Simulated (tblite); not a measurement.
Compound: C₅H₁₁FN₂Si₂.
SMILES with atom numbers: `[N:1]#[C:2][CH2:3][Si@@H:4]([NH:5][SiH3:6])[C:7]1([F:8])[CH2:9][CH2:10]1` (hydrogens: H11, H12 on C3; H13 on Si4; H14 on N5; H15, H16, H17 on Si6; H18, H19 on C9; H20, H21 on C10)

The geometry is computed with GFN2-xTB (gas phase).

Give the optimised bond lengths and angles.

```json
{"bond": "N1≡C2", "length (Å)": "1.145", "order": "triple"}
{"bond": "C2–C3", "length (Å)": "1.424", "order": "single"}
{"bond": "C3–Si4", "length (Å)": "1.916", "order": "single"}
{"bond": "Si4–N5", "length (Å)": "1.718", "order": "single"}
{"bond": "N5–Si6", "length (Å)": "1.749", "order": "single"}
{"bond": "Si4–C7", "length (Å)": "1.890", "order": "single"}
{"bond": "C7–F8", "length (Å)": "1.384", "order": "single"}
{"bond": "C7–C9", "length (Å)": "1.498", "order": "single"}
{"bond": "C9–C10", "length (Å)": "1.497", "order": "single"}
{"bond": "C7–C10", "length (Å)": "1.496", "order": "single"}
{"bond": "C3–H11", "length (Å)": "1.090", "order": "single"}
{"bond": "C3–H12", "length (Å)": "1.091", "order": "single"}
{"bond": "Si4–H13", "length (Å)": "1.471", "order": "single"}
{"bond": "N5–H14", "length (Å)": "1.008", "order": "single"}
{"bond": "Si6–H15, Si6–H16, Si6–H17", "length (Å)": "1.463", "order": "single"}
{"bond": "C9–H18", "length (Å)": "1.080", "order": "single"}
{"bond": "C9–H19", "length (Å)": "1.079", "order": "single"}
{"bond": "C10–H20", "length (Å)": "1.078", "order": "single"}
{"bond": "C10–H21", "length (Å)": "1.079", "order": "single"}
```

Bonds in one row agree within 0.01 Å and their mean is given. Orders are formal, as drawn. A selection of angles:
```json
{"angle": "N1–C2–C3", "degrees": "177.3"}
{"angle": "C2–C3–Si4", "degrees": "108.9"}
{"angle": "C2–C3–H11", "degrees": "109.2"}
{"angle": "C2–C3–H12", "degrees": "108.9"}
{"angle": "Si4–C3–H11", "degrees": "111.1"}
{"angle": "Si4–C3–H12", "degrees": "110.3"}
{"angle": "H11–C3–H12", "degrees": "108.4"}
{"angle": "C3–Si4–N5", "degrees": "108.4"}
{"angle": "C3–Si4–C7", "degrees": "107.9"}
{"angle": "C3–Si4–H13", "degrees": "110.1"}
{"angle": "N5–Si4–C7", "degrees": "108.5"}
{"angle": "N5–Si4–H13", "degrees": "114.0"}
{"angle": "C7–Si4–H13", "degrees": "107.7"}
{"angle": "Si4–N5–Si6", "degrees": "130.3"}
{"angle": "Si4–N5–H14", "degrees": "114.4"}
{"angle": "Si6–N5–H14", "degrees": "115.0"}
{"angle": "N5–Si6–H15", "degrees": "108.9"}
{"angle": "N5–Si6–H17", "degrees": "104.9"}
{"angle": "H15–Si6–H16", "degrees": "110.1"}
{"angle": "H15–Si6–H17", "degrees": "112.3"}
{"angle": "Si4–C7–F8", "degrees": "112.8"}
{"angle": "Si4–C7–C9", "degrees": "123.1"}
{"angle": "Si4–C7–C10", "degrees": "122.1"}
{"angle": "F8–C7–C9", "degrees": "114.6"}
{"angle": "F8–C7–C10", "degrees": "114.6"}
{"angle": "C9–C7–C10", "degrees": "60.0"}
{"angle": "C7–C9–C10", "degrees": "59.9"}
{"angle": "C7–C9–H18", "degrees": "117.6"}
{"angle": "C7–C9–H19", "degrees": "117.9"}
{"angle": "C10–C9–H18", "degrees": "117.7"}
{"angle": "C10–C9–H19", "degrees": "118.9"}
{"angle": "H18–C9–H19", "degrees": "114.3"}
{"angle": "C9–C10–H20", "degrees": "119.1"}
{"angle": "C9–C10–H21", "degrees": "117.7"}
{"angle": "C7–C10–C9", "degrees": "60.0"}
{"angle": "C7–C10–H20", "degrees": "117.8"}
{"angle": "C7–C10–H21", "degrees": "117.4"}
{"angle": "H20–C10–H21", "degrees": "114.3"}
```

Dihedral angles: C2–C3–Si4–N5 52° (synclinal); C3–Si4–N5–Si6 147° (anticlinal); C3–Si4–C7–F8 -52° (synclinal); Si4–C7–C9–C10 111° (anticlinal); Si4–C7–C10–C9 -113° (anticlinal).

The C–Si distances run from 1.890 Å (Si4–C7, drawn single) to 1.916 Å (C3–Si4, drawn single), a spread of 0.026 Å. All internal angles of the 3-membered ring C7–C9–C10 are 60.0°. The N–Si distances run from 1.718 Å (Si4–N5, drawn single) to 1.749 Å (N5–Si6, drawn single), a spread of 0.031 Å. Si4 (SiH silicon) is distorted tetrahedral (angles from 107.7° to 114.0°). N5 (nitrogen bridging silicon atoms) is planar (angles 130.3°, 115.0° and 114.4°, sum 359.7°, 0.04 Å off the plane of its three neighbours). Of the pairs four or more bonds apart, C2···H14 is among the closest relative to their van der Waals radii: 2.81 Å, 97 % of the sum of Bondi's values. The 4 C–C bonds span 1.424 Å (C2–C3, drawn single) to 1.498 Å (C7–C9, drawn single), a spread of 0.074 Å.

Point group: C1 (no symmetry element, even within 0.4 Å). Its GFN2-xTB frequencies are all real (lowest 23 cm⁻¹). The numbers are those of one conformer. 3 starts were optimised and ended at 0.00, 0.47 and 1.59 kcal/mol (GFN2-xTB); the lowest of these is shown.

Wall times with 21 atoms in the input: GFN2-xTB harmonic vibrations run, 2 s; GFN2-xTB geometry optimisation, 3.3 s. They ran on one thread of Arm Neoverse N1. The times give a sense of scale, and aren't a controlled comparison. The hosts were shared with other jobs.
